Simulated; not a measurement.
C₃H₉GeO₄, charge -1, singlet, at a GFN2-xTB geometry (a state made from the parent by changing its charge) (a gas-phase anion, which may not be bound at this level). Base run: SVWN5/STO-3G.

The program was given this input:
Input:
```yaml
crystal:
  periodic: [false, false, false]
  atoms:
    - {symbol: C, position_ang: [-0.33860840, 2.53270765, 0.66495267]}
    - {symbol: O, position_ang: [-0.03258609, 1.80528558, -0.48682740]}
    - {symbol: Ge, position_ang: [0.03238452, 0.01049353, -0.42612265]}
    - {symbol: O, position_ang: [0.39234350, -0.82019717, -1.75650464]}
    - {symbol: O, position_ang: [-1.60604307, -0.30801218, 0.37061151]}
    - {symbol: C, position_ang: [-2.01498146, -1.61302804, 0.60951320]}
    - {symbol: O, position_ang: [1.19261146, -0.28790595, 1.01203731]}
    - {symbol: C, position_ang: [2.25555038, -1.17215392, 0.88852467]}
    - {symbol: H, position_ang: [-0.25083182, 3.59738312, 0.41441413]}
    - {symbol: H, position_ang: [-1.35623249, 2.32791114, 1.00773417]}
    - {symbol: H, position_ang: [0.34958432, 2.29953663, 1.48185367]}
    - {symbol: H, position_ang: [-1.84361177, -2.26370696, -0.25593975]}
    - {symbol: H, position_ang: [-1.49165880, -2.05232233, 1.46924223]}
    - {symbol: H, position_ang: [-3.09117024, -1.59577069, 0.82906912]}
    - {symbol: H, position_ang: [2.14024487, -2.00220403, 1.60160878]}
    - {symbol: H, position_ang: [3.19818878, -0.65313396, 1.11489220]}
    - {symbol: H, position_ang: [2.32681310, -1.59200224, -0.11942727]}
basis:
  gaussian:
    orbitals: STO-3G
hamiltonian:
  xc: {name: SVWN5}
total_charge: -1
```

Variants of this job, named by their change:

```tsv
change	ΔE vs base (kcal/mol)
base	0.000
nuclear_model = gaussian	…
point_charge = charge:-1.0 position_ang:1.2446, 6.4876, 0.5894	48.06
lower_state_search = light	0.000
point_charge = charge:0.5 position_ang:1.5501, -4.3593, 5.4467	-22.54
point_charge = charge:1.0 position_ang:0.1793, -4.6444, -4.4445	-56.07
accuracy = high	0.001
lower_state_search = off	0.000
final_grid = 4, 8, 17	…
final_grid = 14, 28, 59	0.000
final_grid = 6, 12, 29	-0.010
```

Task: Complete the blanks.

Result: 
- nuclear_model = gaussian, ΔE vs base (kcal/mol): 3.72
- final_grid = 4, 8, 17, ΔE vs base (kcal/mol): 0.047

A gas-phase anion may not be bound at this level; its values then depend on the basis.
